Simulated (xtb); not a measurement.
Computed with GFN2-xTB (xtb 6.7.1).

```
xtb start.xyz --ohess tight --gfn 2 --chrg 0 --uhf 0 --iterations 400

# start.xyz
5

Sn    -0.009089    -0.015948     0.002220
H      0.656922     1.609918     0.033337
H      1.346549    -1.136042    -0.085383
H     -1.050037    -0.146778    -1.390367
H     -0.944344    -0.311150     1.440193
```

Output:

```
[...]
   *** GEOMETRY OPTIMIZATION CONVERGED AFTER 10 ITERATIONS ***
  Final Singlepoint                |
           -------------------------------------------------

          ...................................................
          :                      SETUP                      :
          :.................................................:
          :  # basis functions                  14          :
          :  # atomic orbitals                  13          :
          :  # shells                            7          :
          :  # electrons                         8          :
          :  max. iterations                   400          :
          :  Hamiltonian                  GFN2-xTB          :
          :  restarted?                      false          :
          :  GBSA solvation                  false          :
          :  PC potential                    false          :
          :  electronic temp.          300.0000000     K    :
          :  accuracy                    1.0000000          :
          :  -> integral cutoff          0.2500000E+02      :
          :  -> integral neglect         0.1000000E-07      :
          :  -> SCF convergence          0.1000000E-05 Eh   :
          :  -> wf. convergence          0.1000000E-03 e    :
          :  Broyden damping             0.4000000          :
          :  net charge                          0          :
          :  unpaired electrons                  0          :
          ...................................................

 iter      E             dE          RMSdq      gap      omega  full diag
   1     -4.1253814 -0.412538E+01  0.601E-05    8.36       0.0  T
   2     -4.1253814 -0.220535E-11  0.297E-05    8.36    1504.0  T
   3     -4.1253814 -0.932587E-13  0.231E-05    8.36    1933.2  T

   *** convergence criteria satisfied after 3 iterations ***

         #    Occupation            Energy/Eh            Energy/eV
      -------------------------------------------------------------
         1        2.0000           -0.7468422             -20.3226
         2        2.0000           -0.4476210             -12.1804
         3        2.0000           -0.4475183             -12.1776
         4        2.0000           -0.4473302             -12.1725 (HOMO)
         5                         -0.1399305              -3.8077 (LUMO)
         6                         -0.1396888              -3.8011
         7                         -0.1395007              -3.7960
         8                         -0.0981827              -2.6717
         9                         -0.0695524              -1.8926
       ...                                ...                  ...
        13                          0.6205705              16.8866
      -------------------------------------------------------------
                  HL-Gap            0.3073997 Eh            8.3648 eV
             Fermi-level           -0.2936304 Eh           -7.9901 eV


         :::::::::::::::::::::::::::::::::::::::::::::::::::::
         ::                     SUMMARY                     ::
         :::::::::::::::::::::::::::::::::::::::::::::::::::::
         :: total energy              -4.105452994026 Eh    ::
         :: gradient norm              0.000365225396 Eh/a0 ::
         :: HOMO-LUMO gap              8.364770310815 eV    ::
         ::.................................................::
         :: SCC energy                -4.125381292077 Eh    ::
         :: -> isotropic ES           -0.000490371728 Eh    ::
         :: -> anisotropic ES          0.000350387861 Eh    ::
         :: -> anisotropic XC          0.001300605137 Eh    ::
         :: -> dispersion             -0.001278746537 Eh    ::
         :: repulsion energy           0.019928298051 Eh    ::
         :: add. restraining           0.000000000000 Eh    ::
         :: total charge              -0.000000000000 e     ::
         :::::::::::::::::::::::::::::::::::::::::::::::::::::

           -------------------------------------------------
          |                Numerical Hessian                |
           -------------------------------------------------
step length          :   0.00500
SCC accuracy         :   0.30000
Hessian scale factor :   1.00000
frozen atoms in %    :   0.00000    0
RMS gradient         :   0.00037
estimated CPU  time      0.00 min
estimated wall time      0.00 min

writing file <hessian>.

 projected vibrational frequencies (cm⁻¹)
eigval :       -0.00    -0.00    -0.00     0.00     0.00     0.00
eigval :      673.95   674.82   675.36   780.91   781.61  1684.84
eigval :     1924.59  1926.37  1927.87
           -------------------------------------------------
          |                Property Printout                |
           -------------------------------------------------

    * Orbital Energies and Occupations

         #    Occupation            Energy/Eh            Energy/eV
      -------------------------------------------------------------
         1        2.0000           -0.7468417             -20.3226
         2        2.0000           -0.4476209             -12.1804
         3        2.0000           -0.4475182             -12.1776
         4        2.0000           -0.4473301             -12.1725 (HOMO)
         5                         -0.1399302              -3.8077 (LUMO)
         6                         -0.1396885              -3.8011
         7                         -0.1395004              -3.7960
         8                         -0.0981826              -2.6717
         9                         -0.0695519              -1.8926
        10                         -0.0695364              -1.8922
        11                          0.6190063              16.8440
        12                          0.6200145              16.8715
        13                          0.6205707              16.8866
      -------------------------------------------------------------
                  HL-Gap            0.3073999 Eh            8.3648 eV
             Fermi-level           -0.2936302 Eh           -7.9901 eV

     #   Z          covCN         q      C6AA      α(0)
     1  50 Sn       3.749    -0.024   337.213    33.490
     2   1 H        0.937     0.006     2.950     2.685
     3   1 H        0.937     0.006     2.948     2.685
     4   1 H        0.937     0.006     2.961     2.691
     5   1 H        0.937     0.006     2.946     2.684

 Mol. C6AA /au·bohr⁶  :        634.473601
 Mol. C8AA /au·bohr⁸  :      52634.167439
 Mol. α(0) /au        :         44.233614

Wiberg/Mayer (AO) data.
largest (>0.10) Wiberg bond orders for each atom

 ---------------------------------------------------------------------------
     #   Z sym  total        # sym  WBO       # sym  WBO       # sym  WBO
 ---------------------------------------------------------------------------
     1  50 Sn   3.131 --     4 H    0.783     2 H    0.783     3 H    0.783
                             5 H    0.783
     2   1 H    1.000 --     1 Sn   0.783
     3   1 H    1.000 --     1 Sn   0.783
Molecule has the following symmetry elements: 4*(C3) 3*(C2) 3*(S4) 6*(sigma)
It seems to be the Td point group
     4   1 H    1.000 --     1 Sn   0.783
     5   1 H    1.000 --     1 Sn   0.783
 ---------------------------------------------------------------------------

Topologies differ in total number of bonds
Writing topology from bond orders to xtbtopo.mol

molecular dipole:
                 x           y           z       tot (Debye)
 q only:        0.001      -0.000       0.002
   full:        0.002      -0.000       0.005       0.014
molecular quadrupole (traceless):
                xx          xy          yy          xz          yz          zz
 q only:        0.000      -0.001       0.003      -0.006      -0.001      -0.003
  q+dip:        0.003      -0.001       0.001      -0.011      -0.002      -0.005
   full:       -0.001      -0.001       0.003      -0.007      -0.001      -0.002

           -------------------------------------------------
          |                Geometry Summary                 |
           -------------------------------------------------

      molecular mass/u    :      122.7418756
   center of mass at/Å    :        0.0005734      -0.0001139       0.0013267
  moments of inertia/u·Å² :        0.7208695E+01   0.7217744E+01   0.7222996E+01
rotational constants/cm⁻¹ :        0.2338514E+01   0.2335582E+01   0.2333884E+01

 * 4 selected distances

     #   Z          #   Z                                           value/Å
     1  50 Sn       2   1 H                                       1.6381869 (min)
     1  50 Sn       3   1 H                                       1.6384597
     1  50 Sn       4   1 H                                       1.6389535 (max)
     1  50 Sn       5   1 H                                       1.6386164

 * 1 distinct bonds (by element types)

   Z      Z             #   av. dist./Å        max./Å        min./Å
   1 H   50 Sn          4     1.6385541     1.6389535     1.6381869

           -------------------------------------------------
          |               Frequency Printout                |
           -------------------------------------------------
 projected vibrational frequencies (cm⁻¹)
eigval :       -0.00    -0.00    -0.00     0.00     0.00     0.00
eigval :      673.95   674.82   675.36   780.91   781.61  1684.84
eigval :     1924.59  1926.37  1927.87
 reduced masses (amu)
   1:  2.21   2: 89.28   3:114.34   4:106.29   5: 27.54   6:  7.90   7:  3.70   8:  3.70
   9:  3.70  10:  1.01  11:  1.01  12:  1.01  13:  2.18  14:  2.18  15:  2.18
 IR intensities (km·mol⁻¹)
   1:  0.00   2:  0.00   3:  0.00   4:  0.00   5:  0.00   6:  0.00   7:364.55   8:364.98
   9:364.98  10:  0.03  11:  0.02  12:  0.04  13:636.30  14:636.18  15:636.69
 Raman intensities (Ä⁴*amu⁻¹)
   1:  0.00   2:  0.00   3:  0.00   4:  0.00   5:  0.00   6:  0.00   7:  0.00   8:  0.00
   9:  0.00  10:  0.00  11:  0.00  12:  0.00  13:  0.00  14:  0.00  15:  0.00
 output can be read by thermo (or use thermo option).
 writing <g98.out> molden fake output.
 recommended (thermochemical) frequency scaling factor: 1.0
           -------------------------------------------------
          |             Thermodynamic Functions             |
           -------------------------------------------------

td  symmetry found (for desy threshold:  0.10E+00) used in thermo

          ...................................................
          :                      SETUP                      :
          :.................................................:
          :  # frequencies                           9      :
          :  # imaginary freq.                       0      :
          :  linear?                             false      :
          :  only rotor calc.                    false      :
          :  symmetry                               td      :
          :  rotational number                      12      :
          :  scaling factor                  1.0000000      :
          :  rotor cutoff                   50.0000000 cm⁻¹ :
          :  imag. cutoff                  -20.0000000 cm⁻¹ :
          :.................................................:

    mode    ω/cm⁻¹     T·S(HO)/kcal·mol⁻¹    T·S(FR)/kcal·mol⁻¹   T·S(vib)
   ------------------------------------------------------------------------
   ------------------------------------------------------------------------

   temp. (K)  partition function   enthalpy   heat capacity  entropy
                                   cal/mol     cal/K/mol   cal/K/mol   J/K/mol
 298.15  VIB   1.18                  340.355      4.086      1.470
         ROT   123.                  888.752      2.981     12.551
         INT   146.                 1229.107      7.067     14.020
         TR   0.132E+28             1481.254      4.968     40.311
         TOT                        2710.3614    12.0347    54.3308   227.3203

       T/K    H(0)-H(T)+PV         H(T)/Eh          T*S/Eh         G(T)/Eh
   ------------------------------------------------------------------------
    298.15    0.431924E-02    0.294938E-01    0.258143E-01    0.367943E-02
   ------------------------------------------------------------------------

         :::::::::::::::::::::::::::::::::::::::::::::::::::::
         ::                  THERMODYNAMIC                  ::
         :::::::::::::::::::::::::::::::::::::::::::::::::::::
         :: total free energy          -4.101773560866 Eh   ::
         ::.................................................::
         :: total energy               -4.105452994027 Eh   ::
         :: zero point energy           0.025174535756 Eh   ::
         :: G(RRHO) w/o ZPVE           -0.021495102595 Eh   ::
         :: G(RRHO) contrib.            0.003679433161 Eh   ::
         :::::::::::::::::::::::::::::::::::::::::::::::::::::

optimized geometry written to: xtbopt.xyz

           -------------------------------------------------
          | TOTAL ENERGY               -4.105452994027 Eh   |
          | TOTAL ENTHALPY             -4.075959222453 Eh   |
          | TOTAL FREE ENERGY          -4.101773560866 Eh   |
          | GRADIENT NORM               0.000365223986 Eh/α |
          | HOMO-LUMO GAP               8.364777492497 eV   |
           -------------------------------------------------

------------------------------------------------------------------------
```

Cost: very roughly 0.05 core-seconds.
